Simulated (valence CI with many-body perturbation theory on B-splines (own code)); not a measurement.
**Rf LXVI: what the settings do**

Calculated by valence CI with perturbative core correlation (CI+MBPT): three valence electrons over a frozen Dirac-Fock core [Kr], radial functions for each j: 6 s, 6 p, 5 d, 5 f, 1 g, with the one-electron correlation potential Σ1, the two-electron term Σ2, the three-electron term Σ3, Breit, model QED; selected CI, second order for the rest, scaled by the run's own slope (own B-spline code, finite nucleus).

No measured spectrum was set against this ion. As an estimate, large intervals hold to a few tenths of a per cent, small ones and those within an open d or f shell to about a per cent. The list stops below the first excitations out of the core. Only levels of the ground parity were solved; by the run's estimate the other parity begins above the list, which can be wrong where configurations are misplaced.

The reference run has the lowest level (4d3/2^3) J=3/2 and an ionisation energy of 4579.22 eV. Its largest variational space holds 2278 state functions.

Levels are named by their leading jj configuration (3d3/2^4 stands for four electrons in 3d with j = 3/2), which in mixed levels can hold well under half, so a name can repeat and another be missing. Letters in brackets count levels of one name in rising energy.

Changed runs:
A. size limit of the variational space 10000 → 3000; Breit term on → off; QED terms on → off
B. logarithmic knot step 0.27 → 0.33; three-electron term on → off
C. size limit of the variational space 10000 → 6000
D. scale of Σ1 1 → 2 (bad on purpose)

Excitation energies of the reference run in cm⁻¹, and shifts in cm⁻¹:

```tsv
Level	Reference	A	B	C	D
(4d3/2^2 4d5/2) J=5/2 [a]	845038	+12183	-55	0	+1967
(4d3/2^2 4d5/2) J=3/2	872096	+11369	-497	0	+1967
(4d3/2^2 4d5/2) J=9/2	897675	+16166	-16	0	+1973
(4d3/2^2 4d5/2) J=7/2	901118	+14800	+249	0	+1975
(4d3/2^2 4d5/2) J=1/2	901295	+11898	-495	0	+1967
(4d3/2^2 4d5/2) J=5/2 [b]	1026080	+11666	+470	0	+1983
(4d3/2 4d5/2^2) J=7/2	1733960	+24742	-79	0	+3926
(4d3/2 4d5/2^2) J=9/2	1762490	+27073	-120	0	+3934
(4d3/2 4d5/2^2) J=3/2	1783640		+157	0	+3932
Ionisation energy (eV)	4579.22	+4.64	+0.025	0	+3.27
```

A blank means that the level has no clear partner in that run.

No effect on these energies: C.

Time and hardware: 5 timed runs behind this needed 32 to 37 s of wall time each (median 34 s), on one thread of Arm Neoverse V1. The hosts were shared with other jobs, which can slow a run.
